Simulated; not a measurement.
Results of a calculation; reference values are marked as such.
Task: Ds I, configuration [Rn] 5f14 6d9 7s1 (a chosen configuration; the ground configuration is not known). Code: a radial shooting solver on a logarithmic mesh with Libxc functionals. Model: scalar-relativistic Kohn-Sham, PBE, spin-unpolarised, spherical densities, point nucleus. Some entries of the table are withheld. Estimate them.

| orbital | occ. | eigenvalue (eV) | r(max) (bohr) | <1/r> (bohr^-1) |
|---|---|---|---|---|
| 1s | 2 | (1) | 0.005465 | 182.8 |
| 2s | 2 | -37175.34 | 0.03530 | 42.98 |
| 2p | 6 | -28081.03 | 0.03265 | (2) |
| 3s | 2 | -9900.224 | 0.1021 | 15.30 |
| 3p | 6 | -7472.795 | 0.1106 | 11.96 |
| 3d | 10 | -5983.996 | 0.09152 | 10.80 |
| 4s | 2 | -2791.912 | 0.2265 | 6.672 |
| 4p | 6 | -2008.160 | 0.2531 | 5.423 |
| 4d | 10 | -1441.341 | 0.2558 | 4.857 |
| 4f | 14 | -906.9580 | (3) | 4.502 |
| 5s | 2 | -705.3562 | 0.4529 | 3.143 |
| 5p | 6 | -446.9764 | 0.5187 | 2.566 |
| 5d | 10 | -242.7466 | (4) | 2.186 |
| 6s | 2 | -119.3840 | 0.9071 | 1.406 |
| 5f | 14 | -55.5979 | (5) | 1.729 |
| 6p | 6 | -52.6251 | 1.109 | 1.066 |
| 7s | 1 | -8.1016 | (6) | 0.4822 |
| 6d | 9 | -5.6812 | 1.494 | 0.6730 |

Result: 
(1) 1s eigenvalue (eV): -184233.4
(2) 2p <1/r> (bohr^-1): 30.60
(3) 4f r(max) (bohr): 0.2160
(4) 5d r(max) (bohr): 0.5715
(5) 5f r(max) (bohr): 0.6396
(6) 7s r(max) (bohr): 2.209

The calculation behind this took 0.24 s of wall time on one thread (processor not recorded).
